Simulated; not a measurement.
All-electron atom: Lr+ in [Xe] 4f14 5d10 5f14 6p6 7s2 6f2 (not the ground configuration).

Method: Dirac Kohn-Sham, exchange-only LDA, spin-unpolarised, spherical densities, finite nucleus; open shells are shared between the two j in proportion to 2j + 1; Fermi nuclear charge, rms radius 5.95 fm (estimated from 0.836 A^(1/3) + 0.57 fm); computed with a radial shooting solver on a logarithmic mesh with Libxc functionals.

Energy parts (eV):
part                   energy
total             -1025617.24
kinetic            1349396.84
electron-nucleus  -2732947.21
Hartree             373269.07
exchange            -15335.94

Orbitals (lengths in bohr, moments of r in powers of bohr; <r^-3> diverges for s and p1/2; r(max) is where P^2 peaks; r(90%) holds 90 % of the orbital's charge):
orbital	occ.	eigenvalue (eV)	<r^-3>	r(90%)	<r>	r(max)	small-component weight
1s1/2	2	-153170.5	-	0.0215	0.01144	0.006502	1.66e-01
2s1/2	2	-29946.26	-	0.0753	0.04707	0.04048	4.02e-02
2p1/2	2	-29057.68	-	0.0643	0.03734	0.02772	4.06e-02
2p3/2	4	-22234.71	53680	0.0801	0.04919	0.03821	3.25e-02
3s1/2	2	-7839.457	-	0.183	0.1234	0.1152	1.40e-02
3p1/2	2	-7417.743	-	0.175	0.1150	0.1056	1.40e-02
3p3/2	4	-5800.185	14000	0.204	0.1361	0.1262	1.16e-02
3d3/2	4	-5134.528	2522	0.181	0.1165	0.09605	1.15e-02
3d5/2	6	-4831.079	1800	0.189	0.1225	0.1013	1.10e-02
4s1/2	2	-2141.175	-	0.381	0.2658	0.2552	5.32e-03
4p1/2	2	-1941.703	-	0.380	0.2621	0.2499	5.23e-03
4p3/2	4	-1496.626	3929	0.436	0.3020	0.2884	4.29e-03
4d3/2	4	-1181.798	681.0	0.436	0.2948	0.2747	4.08e-03
4d5/2	6	-1104.231	470.5	0.451	0.3061	0.2852	3.87e-03
4f5/2	6	-688.9145	123.8	0.440	0.2874	0.2363	3.52e-03
4f7/2	8	-666.9889	113.9	0.448	0.2927	0.2407	3.44e-03
5s1/2	2	-522.2044	-	0.755	0.5358	0.5154	1.90e-03
5p1/2	2	-437.7410	-	0.781	0.5495	0.5239	1.79e-03
5p3/2	4	-318.7879	1041	0.899	0.6329	0.5999	1.43e-03
5d3/2	4	-195.1997	156.6	0.995	0.6861	0.6308	1.20e-03
5d5/2	6	-177.7806	105.7	1.04	0.7139	0.6542	1.12e-03
5f5/2	6	-39.8553	16.57	1.46	0.9396	0.7540	6.66e-04
5f7/2	8	-37.0562	14.82	1.51	0.9658	0.7699	6.34e-04
6p1/2	2	-69.8049	-	1.81	1.264	1.143	4.02e-04
6p3/2	4	-49.3376	169.5	2.15	1.502	1.346	2.85e-04
6f5/2	0.857143	-2.6499	0.1703	9.53	6.156	5.036	1.41e-05
6f7/2	1.14286	-2.6218	0.1608	9.63	6.238	5.122	1.39e-05
7s1/2	2	-19.1073	-	3.87	2.726	2.473	9.18e-05

The highest occupied level is 6f7/2 at -2.622 eV. The density falls to 0.001 e/bohr^3 at r = 5.39 bohr. The electron density at the nucleus is 1.566e+07 e/bohr^3. Summed over all electrons, <r^2> = 147.5 bohr^2, which gives a Langevin (diamagnetic) susceptibility term of -117 x 10^-6 cm^3/mol.

Run on one thread of a shared host, so times are rough (Arm Neoverse V2): 0.18 s of CPU time, 0.18 s wall, 14 iterations on 2398 mesh points.
